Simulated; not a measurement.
Reaction (substitution at a C–B bond): `CCCBO` + `[AlH2][SH]` → `CCC[S][AlH2]` + `BO`

Computed with an electronic-structure code on PBE0-D4/def2-TZVP structures; ΔE is electronic, products minus reactants. CBS: MP2 limit from def2 TZ/QZ plus the TZ coupled-cluster correction, frozen cores. This one scheme is used for every species. Functionals use def2-TZVPP. B3LYP here is the variant with VWN-RPA as its local correlation; programs differ in this. One conformer a species, not always the lowest.

`CCCBO`:

Z-matrix (Å, degrees):
```
C
C 1 1.520
H 1 1.093 2 110.9
H 1 1.093 2 110.9 3 -119.2
H 1 1.093 2 111.8 3 120.4
C 2 1.523 1 113.5 3 59.6
H 2 1.098 1 108.8 3 -62.8
H 2 1.098 1 108.8 3 -178.0
B 6 1.569 2 117.2 1 180.0
H 6 1.100 2 110.1 1 56.8
H 6 1.100 2 110.1 1 -56.8
O 9 1.354 6 123.2 2 -0.0
H 9 1.201 6 121.5 2 180.0
H 12 0.963 9 112.9 6 -0.0
```

`[AlH2][SH]`:

Cartesian coordinates in Å:
```
Al -0.173 -0.579 0.244
S 1.203 0.966 -0.448
H 0.477 -1.921 0.763
H -1.726 -0.293 0.197
H 0.219 1.828 -0.756
```

`CCC[S][AlH2]`:

```xyz
14

C     1.100    0.557    1.754
C     0.213    0.775    0.539
C    -0.739   -0.384    0.318
S    -1.907   -0.100   -1.061
Al   -0.779   -0.857   -2.752
H     1.702   -0.349    1.647
H     1.784    1.396    1.897
H     0.505    0.455    2.665
H    -0.364    1.698    0.649
H     0.830    0.904   -0.357
H    -1.364   -0.540    1.201
H    -0.187   -1.309    0.143
H    -1.432   -0.747   -4.187
H     0.640   -1.499   -2.457
```

`BO`:

Cartesian coordinates in Å:
```
B 0.072 0.380 -0.166
O -0.130 -0.517 0.819
H 0.245 1.516 0.166
H 0.075 0.035 -1.318
H -0.263 -1.414 0.500
```

```tsv
level	ΔE (kJ/mol)	difference from CCSD(T)/CBS
r2SCAN-D4	60.9	4.7
B3LYP-D4	54.2	-2.0
ωB97X-V	57.8	1.6
ωB97M-V	59.7	3.5
PBE0	61.5	5.3
B3LYP	59.8	3.6
MP2/def2-TZVPP	54.3	-1.9
CCSD(T)/def2-TZVPP	57.9	1.7
MP2/CBS(def2)	52.6	-3.6
CCSD/CBS(def2)	58.6	2.4
CCSD(T)/CBS	56.2	0
```

Largest T1 diagnostic among the species: 0.014.

The D4 term adds −5.6 kJ/mol with B3LYP and −3.1 kJ/mol with PBE0; it sums over pairs of atoms, weighted by their polarisabilities, and B3LYP, whose exchange is more repulsive, gets the larger term.

CCSD(T)/CBS has its own doubt, a few kJ/mol and more with outer-core shells, so smaller differences from it don't rank the levels.

Wall times of runs on species here (5 to 14 atoms): PBE0-D4/def2-TZVPP single point (4 runs), 0.65 to 4.9 s each on 2 to 4 threads; B97M-V/def2-TZVPP single point (2 runs), 2.5 to 6 s each on 2 threads; r2SCAN-D4/def2-TZVPP single point (4 runs), 1.5 to 7.5 s each on 2 to 4 threads; wB97M-V/def2-TZVPP single point (4 runs), 2.7 to 18 s each on 2 to 4 threads; PBE0-D4/def2-TZVP relaxation (4 runs), 3.9 to 49 s each on 2 to 4 threads; CCSD(T)/def2-TZVPP single point (4 runs), 2.5 s to 15 min each on 2 to 4 threads. The processor was Arm Neoverse V1 (where recorded). Some hosts were shared with other jobs. The program was a development build.
